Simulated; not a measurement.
Kinetic energies: the exact non-interacting value of the Kohn-Sham orbitals and orbital-free approximations, as 100 (|E| - |E exact|)/|E exact|, negative where the magnitude is too small. Species: Cs+ [Xe]; Zn+ [Ar] 3d10 4s1; Co4+ [Ar] 3d5. Method: non-relativistic Kohn-Sham, PBE, spin-polarised, spherical densities, point nucleus; computed with a radial shooting solver on a logarithmic mesh with Libxc functionals. Every spin shell is full or empty, so the densities are truly spherical. Functionals are evaluated on that one density, not self-consistently.

functional,Cs+,Zn+,Co4+
exact (hartree),7553.29,1777.61,1377.45
Thomas-Fermi,-5.17,-6.35,-6.48
von Weizsacker,-59.72,-50.63,-48.37
TF + vW,+35.11,+43.01,+45.15
LC94,+0.05,-0.11,+0.01
APBEK,+0.09,-0.02,+0.10
revAPBEK,+0.26,+0.22,+0.36
Perdew 92,-0.68,-0.86,-0.73
Pearson,-0.91,-1.29,-1.28
PG1,+14.49,+18.50,+19.82
DePristo-Kress,-0.13,-0.19,-0.07

Run times: 3 timed runs behind this took 0.21 to 0.44 s of wall time each, on one thread (processor not recorded).
